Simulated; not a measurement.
Results of a calculation; reference values are marked as such.
Species: Bi IV. Configuration: [Xe] 4f14 5d9.5 6s2 6d0.5 (fractional occupations, a model configuration). Level of theory: scalar-relativistic Kohn-Sham, PBE, spin-unpolarised, spherical densities, finite nucleus; Fermi nuclear charge, rms radius 5.5211 fm (a radial shooting solver on a logarithmic mesh with Libxc functionals).

X-ray form factor f0, the Fourier transform of the density (f0(0) = 80):

sin(theta)/lambda (1/angstrom)  f0 (electrons)
0.05                                    79.169
0.1                                     76.925
0.15                                    73.769
0.2                                     70.137
0.25                                    66.326
0.3                                     62.547
0.4                                     55.564
0.5                                     49.620
0.6                                     44.652
0.8                                     36.835
1                                       30.755
1.25                                    24.758
1.5                                     20.377
2                                       15.434

Cost: the calculation behind this took 0.21 s on one thread (processor not recorded).
